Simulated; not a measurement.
Reactions of CH₂GaN (`N#[C][GaH2]`).

Gas-phase electronic energies from the program, PBE0-D4/def2-TZVP geometries. CBS: MP2 limit from def2 TZ/QZ plus the TZ coupled-cluster correction, frozen cores. This one scheme is used for every species. DFT in def2-TZVPP. B3LYP here is the variant with VWN-RPA as its local correlation; programs differ in this. Elements past krypton have def2 core potentials. For Br, Ga, In, Sn outer-core shells are correlated without core-valence functions, which leaves a few kJ/mol of doubt a bond. Scalar relativity is left out up to krypton. One conformer a species, not always the lowest. Close contacts that the SMILES don't draw, and that count in the energies: O···Ga 2.22 Å in `C[C](C)([GaH2])CO`.

```
                                                                   reaction  B3LYP-D4 (kJ/mol)  CCSD/CBS(def2) (kJ/mol)  CCSD(T)/CBS(def2) (kJ/mol)
`N#[C][GaH2]` + `[CH3][In]([OH])[Br]` → `N#[C][GaH][OH]` + `[CH3][InH][Br]`                -27                      -25                         -24
    `N#[C][GaH2]` + `C[SiH2][SiH](F)F` → `N#[C][GaH][F]` + `C[SiH2][SiH2]F`                 62                       66                          64
                              `N#[C][GaH2]` + `CC#N` → `N#CCC#N` + `[GaH3]`                101                      108                         107
                            `N#[C][GaH2]` + `CNC` → `C[N](C)[GaH2]` + `C#N`                 -7                       -5                          -9
                                `N#[C][GaH2]` + NH₃ → `[NH2][GaH2]` + `C#N`                 -2                       -3                          -3
                      `N#[C][GaH2]` + `N=C(N)N` → `N=[C](N)[GaH2]` + `N#CN`                 84                       99                          96
                                `N#[C][GaH2]` + `CCO` → `CCOC#N` + `[GaH3]`                107                      130                         128
             `N#[C][GaH2]` + `C=C(O)C(F)F` → `F[CH](F)[GaH2]` + `C=C(O)C#N`                 80                       96                          94
    `N#[C][GaH2]` + `[CH3][AlH][SnH3]` → `[GaH2][SnH3]` + `[CH3][AlH][C]#N`                -39                      -35                         -34
                `N#[C][GaH2]` + `CC(C)(C)CO` → `C[C](C)([GaH2])CO` + `CC#N`                 16                       24                          22
```

Largest T1 diagnostic: 0.015, for `N#[C][GaH][OH]`.

Wall times of runs on species here (3 to 18 atoms): PBE0-D4/def2-TZVPP single point (28 runs), 0.3 to 4.4 s each on 2 to 4 threads, plus one NVIDIA H100 GPU for 2 of the runs; B3LYP-D4/def2-TZVPP single point (28 runs), 0.35 to 6.5 s each on 2 to 4 threads, plus one NVIDIA H100 GPU for 2 of the runs; CCSD(T)/def2-TZVPP single point (28 runs), 0.6 s to 3.4 min each on 2 to 4 threads, plus one NVIDIA H100 GPU for 4 of the runs; PBE0-D4/def2-TZVP vibrational analysis (25 runs), 3.6 s to 2.8 min each on 2 to 4 threads, plus one NVIDIA H100 GPU for one of the runs. They ran on various AMD EPYC, Arm Neoverse and Intel Xeon processors (where recorded). Some hosts and some GPUs were shared, so the times are rough. The program was a development build.
